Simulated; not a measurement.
Cost and result up the ladder for fac-V(H2O)3(CN)3 (C3H6N3O3V) (16 atoms). The state is a triplet with charge 0. Geometry: PBE-D4/def2-SVP.

```tsv
atom	x (Å)	y (Å)	z (Å)
V1	-0.113	-0.178	0.115
O2	-0.569	1.938	0.245
H3	-0.520	2.151	1.202
H4	-1.525	2.000	0.029
C5	0.600	-2.054	-0.264
N6	1.172	-3.021	-0.634
O7	1.987	0.337	0.276
H8	2.471	-0.487	0.051
H9	2.141	0.457	1.238
C10	-2.107	-0.354	-0.289
N11	-3.223	-0.258	-0.670
O12	0.065	0.065	-2.033
H13	-0.858	0.060	-2.367
H14	0.444	-0.784	-2.348
C15	-0.064	-0.070	2.154
N16	0.098	0.199	3.294
```

The program on 4 threads of Intel Xeon 6975P-C on a shared host. Times are rough, and most runs start from the orbitals of an earlier one. No level here is sound enough to serve as a yardstick. Binding counts from free atoms at the same level (V quartet, O triplet, H doublet, C triplet, N quartet; other spins of the atoms weren't run), without zero-point energy or a counterpoise term.

The 6-31G sets use Cartesian d functions. B3LYP takes the VWN-RPA correlation.

Run but left out: HF/STO-3G, HF/6-31G, MP2/def2-TZVP (⟨S²⟩ 2.18 to 2.71, where a pure state has 2.00).

```json
{"level": "B3LYP-D4/6-31G", "functions": "122", "wall time": "4.2 s"}
{"level": "PBE0-D4/def2-SVP", "functions": "187", "wall time": "6.5 s"}
{"level": "HF/def2-TZVP", "functions": "360", "wall time": "36 s"}
{"level": "ωB97X-V/def2-TZVP", "functions": "360", "wall time": "1.7 min"}
```

Question: Estimate what each level gives for the binding energy per atom (eV).

Answer: 
```tsv
level	binding energy per atom (eV)	remarks
B3LYP-D4/6-31G	4.09	–
PBE0-D4/def2-SVP	4.35	–
HF/def2-TZVP	2.72	spin-contaminated (⟨S²⟩ 2.18)
ωB97X-V/def2-TZVP	4.34	–
```
